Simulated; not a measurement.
The numbers below are computed, except where a source is named.
Kinetic energies: the exact non-interacting value of the Kohn-Sham orbitals and orbital-free approximations, in hartree. Species: Sr2+ [Kr]; Tc [Kr] 4d5 5s2; Au [Xe] 4f14 5d10 6s1; Sb4+ [Kr] 4d10 5s1; Cu19+ [Ne]. Code: a radial shooting solver on a logarithmic mesh with Libxc functionals. Model: non-relativistic Kohn-Sham, PBE, spin-polarised, spherical densities, point nucleus. Every spin shell is full or empty, so the densities are truly spherical. Functionals are evaluated on that one density, not self-consistently.

| functional | Sr2+ | Tc | Au | Sb4+ | Cu19+ |
|---|---|---|---|---|---|
| exact | 3130.71 | 4204.49 | 17864.8 | 6309.72 | 1442.90 |
| Thomas-Fermi | 2950.4 | 3972.0 | 17035 | 5977.8 | 1350.6 |
| von Weizsacker | 1425.7 | 1837.6 | 6351.9 | 2607.3 | 835.87 |
| TF + vW | 4376.1 | 5809.5 | 23387 | 8585.1 | 2186.5 |
| TF + vW/9 | 3108.9 | 4176.1 | 17741 | 6267.5 | 1443.5 |
| LC94 | 3132.6 | 4207.9 | 17867 | 6314.3 | 1452.8 |
| APBEK | 3134.9 | 4210.5 | 17871 | 6317.6 | 1453.9 |
| revAPBEK | 3141.4 | 4218.7 | 17896 | 6328.8 | 1458.7 |
| Thakkar | 3115.7 | 4183.2 | 17725 | 6273.6 | 1448.4 |
| Pearson | 3098.8 | 4164.3 | 17713 | 6252.3 | 1429.4 |
| LKT | 3799.2 | 5060.5 | 20719 | 7513.2 | 1872.7 |
| PG1 | 3658.4 | 4878.8 | 20090 | 7255.3 | 1794.3 |
| DePristo-Kress | 3128.9 | 4201.9 | 17828 | 6304.0 | 1453.3 |

Cost: 5 timed runs behind this took 0.15 to 0.45 s of wall time each (median 0.31 s), on one thread (processor not recorded).
